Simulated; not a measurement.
Values are calculated unless marked as measured or tabulated.
All-electron atom: neutral radium in [Rn] 6d2 (not the ground configuration).

Code: a radial shooting solver on a logarithmic mesh with Libxc functionals. Model: scalar-relativistic Kohn-Sham, SCAN, spin-polarised, spherical densities, finite nucleus; open shells are filled with parallel spins first (spin-orbit coupling, left out, can overturn this in heavy ions); meta-GGA in the generalised Kohn-Sham scheme; Fermi nuclear charge, rms radius 5.7211 fm.

Energy parts (eV):
part                       energy
total                  -679376.98
kinetic                 784628.74
electron-nucleus      -1708009.60
Hartree                 255918.18
exchange-correlation    -11914.29

Orbitals (lengths in bohr, moments of r in powers of bohr):
1s up: occ. 1; eigenvalue (eV) -104236.5; <r^2> 0.0002963; <r> 0.01456
1s down: occ. 1; eigenvalue (eV) -104236.5; <r^2> 0.0002963; <r> 0.01456
2s up: occ. 1; eigenvalue (eV) -19190.43; <r^2> 0.004449; <r> 0.06118
2s down: occ. 1; eigenvalue (eV) -19190.43; <r^2> 0.004449; <r> 0.06118
2p up: occ. 3; eigenvalue (eV) -16172.27; <r^2> 0.003896; <r> 0.05639
2p down: occ. 3; eigenvalue (eV) -16172.26; <r^2> 0.003896; <r> 0.05639
3s up: occ. 1; eigenvalue (eV) -4774.850; <r^2> 0.02849; <r> 0.1577
3s down: occ. 1; eigenvalue (eV) -4774.848; <r^2> 0.02849; <r> 0.1577
3p up: occ. 3; eigenvalue (eV) -3922.915; <r^2> 0.03011; <r> 0.1610
3p down: occ. 3; eigenvalue (eV) -3922.913; <r^2> 0.03011; <r> 0.1610
3d up: occ. 5; eigenvalue (eV) -3129.180; <r^2> 0.02505; <r> 0.1464
3d down: occ. 5; eigenvalue (eV) -3129.175; <r^2> 0.02505; <r> 0.1464
4s up: occ. 1; eigenvalue (eV) -1178.586; <r^2> 0.1332; <r> 0.3437
4s down: occ. 1; eigenvalue (eV) -1178.577; <r^2> 0.1332; <r> 0.3437
4p up: occ. 3; eigenvalue (eV) -898.6696; <r^2> 0.1540; <r> 0.3683
4p down: occ. 3; eigenvalue (eV) -898.6615; <r^2> 0.1540; <r> 0.3683
4d up: occ. 5; eigenvalue (eV) -597.9446; <r^2> 0.1699; <r> 0.3841
4d down: occ. 5; eigenvalue (eV) -597.9355; <r^2> 0.1699; <r> 0.3841
4f up: occ. 7; eigenvalue (eV) -274.1684; <r^2> 0.1773; <r> 0.3878
4f down: occ. 7; eigenvalue (eV) -274.1593; <r^2> 0.1773; <r> 0.3878
5s up: occ. 1; eigenvalue (eV) -245.1185; <r^2> 0.6006; <r> 0.7332
5s down: occ. 1; eigenvalue (eV) -245.0505; <r^2> 0.6004; <r> 0.7331
5p up: occ. 3; eigenvalue (eV) -161.7715; <r^2> 0.7655; <r> 0.8257
5p down: occ. 3; eigenvalue (eV) -161.6885; <r^2> 0.7652; <r> 0.8255
5d up: occ. 5; eigenvalue (eV) -69.5079; <r^2> 1.130; <r> 0.9957
5d down: occ. 5; eigenvalue (eV) -69.4087; <r^2> 1.130; <r> 0.9955
6s up: occ. 1; eigenvalue (eV) -34.7763; <r^2> 3.197; <r> 1.689
6s down: occ. 1; eigenvalue (eV) -34.7837; <r^2> 3.191; <r> 1.688
6p up: occ. 3; eigenvalue (eV) -16.3788; <r^2> 5.113; <r> 2.125
6p down: occ. 3; eigenvalue (eV) -16.1116; <r^2> 4.906; <r> 2.086
6d up: occ. 2; eigenvalue (eV) -1.1818; <r^2> 26.26; <r> 4.611

The highest occupied level is 6d up at -1.182 eV. Spin moment in Bohr magnetons: 2. The spin density at the nucleus is 0.248 e/bohr^3 (1s 0.019, 2s -0.064, 3s -0.130, 4s 0.188, 5s -1.486, 6s 1.721). Summed over all electrons, <r^2> = 112.0 bohr^2, which gives a Langevin (diamagnetic) susceptibility term of -88.7 x 10^-6 cm^3/mol. The electron density at the nucleus is 4.846e+06 e/bohr^3 (large components only). The density falls to 0.001 e/bohr^3 at r = 5.07 bohr.

Empty levels of this run are not shown, since the potential may be unsettled where no density lies.

Time and hardware: the run behind this took 0.49 s (wall time) on one thread (processor not recorded).
